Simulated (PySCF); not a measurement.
Radial density of Cf⁷³⁺ (californium, charge +73)

r2SCANh, [Ar] 3d7, high-spin 4F determinant. All numbers are calculated (PySCF 2.14, the non-relativistic Hamiltonian (point nucleus), in an even-tempered Gaussian basis (16 s from 24 bohr⁻², ratio 2.5; 10 p from 31 bohr⁻², ratio 2.5; 7 d from 31 bohr⁻², ratio 2.5; 4 f from 120 bohr⁻², ratio 2.7; 3 g from 180 bohr⁻², ratio 2.7)).

```csv
r (bohr),4πr²ρ (e/bohr),4πr²(ρα − ρβ)
0.000271,0.5930,0.0000
0.000456,1.618,0.0000
0.000767,4.307,-0.0001
0.00129,11.00,-0.0002
0.00217,26.20,-0.0004
0.00365,55.52,-0.0009
0.00614,97.05,-0.0012
0.0103,125.7,0.0045
0.0174,118.3,0.0953
0.0292,136.0,1.0763
0.0491,170.3,7.3120
0.0826,120.2,22.9476
0.139,121.1,20.7617
0.234,19.61,2.4067
0.393,0.1559,0.0166
```

A non-relativistic calculation at this Z misses sizeable relativistic shifts. Spin-orbit coupling is strong in this species (close to jj coupling), so the high-spin LS determinant is a model state, not a physical level.
